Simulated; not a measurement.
Gas-phase electronic energies from the program, PBE0-D4/def2-TZVP geometries. CBS: MP2 limit from def2 TZ/QZ plus the TZ coupled-cluster correction, frozen cores. One conformer a species, not always the lowest.

`O[SiH2][SiH]1CO1` + `CC1[SiH2][SiH2]1` → `[SiH3][SiH]1CO1` + `CC1(O)[SiH2][SiH2]1`  (redistribution)

```tsv
species	CCSD(T)/CBS(def2) energy (Eh)
`O[SiH2][SiH]1CO1`	-770.18524
`CC1[SiH2][SiH2]1`	-659.02773
`[SiH3][SiH]1CO1`	-694.95910
`CC1(O)[SiH2][SiH2]1`	-734.18295
```

(1) Work out ΔE.

Largest T1 diagnostic among the species: 0.015.

Answers

(1) ΔE = (-694.95910) + (-734.18295) − (-770.18524) − (-659.02773) = 0.07092 Eh = +1.93 eV.

From PBE to PBE0 (25 % exact exchange), in def2-TZVPP and without D4, ΔE moves by +0.08 eV.

Wall times of runs on species here: PBE0-D4/def2-TZVP vibrational analysis (2 runs), 2.9 to 3.4 min each. They ran on 2 to 4 threads of Arm Neoverse V1 or Arm Neoverse V2. Shared hosts; development build.
